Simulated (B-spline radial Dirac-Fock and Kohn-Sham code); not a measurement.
## The L3-M23M23 Auger spectrum of Db³⁵⁺

System: Db³⁵⁺ in the configuration 1s2 2s2 2p6 3s2 3p6 3d10 4s2 4p6 4d10 4f14 5s2 5p6 5d2 (predicted ground configuration).

Method: multi-electron Dirac-Fock with separately optimised hole states, Breit and Lamb-shift corrections added in first order. Computed with a radial atomic solver. The two-hole levels come from diagonalising the Coulomb interaction among the jj configurations; intensities are independent-particle Coulomb rates. Kinetic energies are from the vacuum level. Correlation energy is missing from these numbers. Open outer shells are spectators and are not coupled to the holes.

| kinetic energy (eV) | J | leading jj holes (weight) | leading LS term (weight) | intensity (%) |
| --- | --- | --- | --- | --- |
| 6118.5 | 0 | M2M2 (1.00) | ³P0 (0.66) | 0.1 |
| 7939.4 | 2 | M2M3 (1.00) | ¹D2 (0.67) | 34.8 |
| 7953.4 | 1 | M2M3 (1.00) | ³P1 (1.00) | 15.1 |
| 9727.4 | 0 | M3M3 (1.00) | ¹S0 (0.66) | 11.9 |
| 9756.4 | 2 | M3M3 (1.00) | ³P2 (0.67) | 38.2 |

The strongest line, by its leading LS label ³P2, lies at 9756.4 eV. The mean weight of the leading component is 1.00 in jj and 0.73 in LS coupling, so jj labels describe these levels better.
